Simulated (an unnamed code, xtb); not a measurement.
# Relative energy of two structures of C3H2FGa

Structure X: `FCC#[C][Ga]`, a singlet. Structure Y: a singlet given by its coordinates. Both are isolated molecules in the gas phase, relaxed with r2SCAN-D4/def2-SVP.

X (Å):

```xyz
7

C     0.3660   -0.3007    0.0994
C    -0.4188   -0.8634   -0.6680
C     1.2936    0.3721    0.9976
F     1.4916   -0.3418    2.1641
Ga   -1.7100   -1.8678   -1.8307
H     2.2716    0.5071    0.4994
H     0.9051    1.3734    1.2614
```

Y (Å):

```yaml
atoms:
  - { symbol: C, position_ang: [2.5050, 1.2658, -1.1141] }
  - { symbol: C, position_ang: [2.2484, 2.5148, -1.2990] }
  - { symbol: C, position_ang: [2.1738, 3.8262, -1.5146] }
  - { symbol: F, position_ang: [1.5898, -1.8886, -0.4791] }
  - { symbol: Ga, position_ang: [1.3661, -0.1758, -0.7451] }
  - { symbol: H, position_ang: [2.2424, 4.5398, -0.6864] }
  - { symbol: H, position_ang: [2.0417, 4.2257, -2.5260] }
```

Close contacts (Å): C1–C2 1.29, C1–Ga5 1.87, C2–C3 1.33, F4–Ga5 1.75, C3–H6 1.10, C3–H7 1.10.

Runs give these differences E(Y) − E(X): GFN2-xTB −14.7 kcal/mol; HF/STO-3G +53.0 kcal/mol (at GFN2-xTB geometries); r2SCAN-D4/def2-SVP//GFN2-xTB +5.3 kcal/mol.

Estimate E(Y) − E(X) at the level CCSD(T)/def2-SVP.

Calculated at CCSD(T)/def2-SVP: E(Y) − E(X) = +4.2 kcal/mol, so structure X lies lower.

How the difference moves with the method:

```csv
level,geometry,E(Y) − E(X) (kcal/mol),departure from the last row (kcal/mol),"job, with rough time for the two"
GFN2-xTB,GFN2-xTB,−14.7,−19.0,optimisation
HF/STO-3G,GFN2-xTB,+53.0,+48.7,"single point, 2.6 s"
r2SCAN-D4/def2-SVP//GFN2-xTB,GFN2-xTB,+5.3,+1.1,"single point, 3.5 s"
r2SCAN-D4/def2-SVP,r2SCAN-D4/def2-SVP,−1.5,−5.8,"optimisation, 47 s"
HF/def2-SVP,r2SCAN-D4/def2-SVP,+24.0,+19.8,part of the CCSD(T) run
MP2/def2-SVP,r2SCAN-D4/def2-SVP,+5.8,+1.5,part of the CCSD(T) run
CCSD(T)/def2-SVP,r2SCAN-D4/def2-SVP,+4.2,,"single point, 31 s"
```

GFN2-xTB, r2SCAN-D4/def2-SVP put the two in the other order. The largest departure from CCSD(T)/def2-SVP is that of HF/STO-3G, 48.7 kcal/mol. MP2 in a larger basis moves the difference by −1.6 kcal/mol, a step that isn't added because spin contamination makes open-shell MP2 unreliable in this search.

With harmonic frequencies from r2SCAN-D4/def2-SVP (ideal gas, rigid rotor, one conformer each, 298.15 K, 1 atm): the zero-point term adds −2.0 kcal/mol; ΔH is +2.4 and ΔG +2.8 kcal/mol.

The correlated steps freeze 13 core orbitals; the filled d shell of Ga is correlated, in a basis made for valence electrons. Codes used: unnamed code, xtb 6.7.1; the last row on 2 threads of Intel(R) Xeon(R) Platinum 8259CL CPU @ 2.50GHz (Skylake/Cascade Lake) on a shared host.
